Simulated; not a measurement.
Fl I, 114 electrons, occupied as [Rn] 5f14 6d10 7s2 7p2 (a chosen configuration; the ground configuration is not known). Method: non-relativistic Kohn-Sham, HCTH/407, spin-polarised, spherical densities, point nucleus; open shells are filled with parallel spins first (spin-orbit coupling, left out, can overturn this in heavy ions); relativity is left out, which matters for an element this heavy; computed with a radial shooting solver on a logarithmic mesh with Libxc functionals.

Local quantities along the radius. ELF = 1/(1 + alpha^2) is the electron localisation function; alpha = (tau - tau_W)/tau_unif compares the Pauli kinetic energy density with that of the uniform gas (summed over spins); s = |grad rho|/(2 (3 pi^2)^(1/3) rho^(4/3)) is the reduced gradient; r v_xc is r times the local exchange-correlation potential of spin up (hartree bohr); 4 pi r^2 rho is in e/bohr.

r (bohr),ELF,alpha,s,r v_xc,4 pi r^2 rho
0.0007229,0.999,0.02632,0.3797,-0.06350,5.994
0.001004,0.999,0.02868,0.3878,-0.09076,10.83
0.001393,0.999,0.03233,0.3992,-0.1267,19.11
0.001934,0.999,0.03818,0.4154,-0.1732,32.56
0.002685,0.998,0.04813,0.4387,-0.2315,52.90
0.003727,0.996,0.06640,0.4721,-0.3015,80.52
0.005173,0.989,0.1035,0.5199,-0.3801,112.1
0.007182,0.965,0.1891,0.5847,-0.4591,138.9
0.01005,0.852,0.4175,0.6559,-0.5230,149.5
0.01395,0.528,0.9450,0.6505,-0.5527,143.1
0.01937,0.339,1.396,0.4406,-0.6218,144.4
0.02688,0.523,0.9559,0.2636,-0.7691,179.0
0.03732,0.697,0.6591,0.3257,-0.9214,218.3
0.05181,0.533,0.9367,0.4076,-1.010,208.6
0.07192,0.415,1.186,0.2589,-1.116,200.0
0.09984,0.640,0.7496,0.2627,-1.300,226.2
0.1386,0.461,1.080,0.3709,-1.355,185.5
0.1939,0.510,0.9807,0.1812,-1.499,175.7
0.2692,0.680,0.6866,0.4153,-1.620,151.2
0.3737,0.247,1.744,0.3476,-1.355,75.09
0.5188,0.702,0.6513,0.2398,-1.658,83.19
0.7202,0.467,1.069,0.5443,-1.517,47.19
0.9998,0.457,1.089,0.3699,-1.390,25.64
1.388,0.673,0.6964,0.5717,-1.369,16.26
1.927,0.354,1.351,0.8932,-1.066,5.996
2.675,0.366,1.317,0.8645,-0.9750,2.360
3.743,0.699,0.6558,1.163,-0.9210,1.062
5.195,0.523,0.9544,2.239,-0.5869,0.2994
7.212,0.091,3.156,5.790,-0.2820,0.03716
10.01,0.004,15.93,16.15,-0.4862,0.002157

On this mesh the ELF has minima near r = 0.019, 0.061, 0.16, 0.37, 0.85, 2.3 bohr, which separate the shells, and maxima near 0.037 (0.70), 0.100 (0.64), 0.27 (0.68), 0.52 (0.70), 1.4 (0.67), 3.7 (0.70).

Cost: the calculation behind this needed 0.52 s of wall time on one thread of Arm Neoverse N1. The host was shared, so the time is rough.
